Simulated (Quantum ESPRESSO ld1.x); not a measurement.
Species: neutral radium. Configuration: [Rn] 5f1 7s1 (not the ground configuration). Method: Dirac Kohn-Sham, LDA (Slater exchange, Perdew-Zunger correlation), spin-unpolarised, spherical densities, point nucleus; open shells fill j = l - 1/2 first; computed with ld1.x of Quantum ESPRESSO 7.5. Some entries of the table are withheld. Estimate them.

orbital,occ.,eigenvalue (Ry),<1/r> (bohr^-1),r(max) (bohr)
1s1/2,2,-7640.02,113.7,0.008776
2s1/2,2,-1402.85,28.47,0.05189
2p1/2,2,-1350.86,28.38,0.03743
2p3/2,4,-1124.96,21.64,0.04587
3s1/2,2,-348.030,10.39,0.1462
3p1/2,2,-324.436,10.30,0.1357
3p3/2,4,-273.021,8.519,0.1526
3d3/2,4,-235.012,8.424,0.1177
3d5/2,6,-224.348,8.050,0.1222
4s1/2,2,-85.4570,4.444,0.3265
4p1/2,2,-74.9914,4.333,0.3229
4p3/2,4,-61.8830,3.717,0.3564
4d3/2,4,-45.0276,3.533,0.3451
4d5/2,6,-42.5935,3.401,0.3549
4f5/2,6,-20.5053,3.112,0.3055
4f7/2,8,-19.9000,3.062,0.3099
5s1/2,2,-17.9576,1.932,0.6891
5p1/2,2,-14.0582,1.818,0.7134
5p3/2,4,-11.1620,1.591,0.7867
5d3/2,4,-5.51753,1.353,0.8682
5d5/2,6,-5.10756,1.304,0.8938
6s1/2,2,-2.78495,0.7869,1.517
6p1/2,2,-1.75205,(1),1.685
6p3/2,4,-1.33183,(2),1.896
7s1/2,1,(3),0.2872,3.857
5f5/2,1,-0.02650,0.1265,14.64
5f7/2,0,-0.02537,0.09719,15.26

Answer. 
(1) 6p1/2 <1/r> (bohr^-1): 0.6824
(2) 6p3/2 <1/r> (bohr^-1): 0.5915
(3) 7s1/2 eigenvalue (Ry): -0.40809

Run time: the calculation behind this took 0.91 s on one thread (processor not recorded).
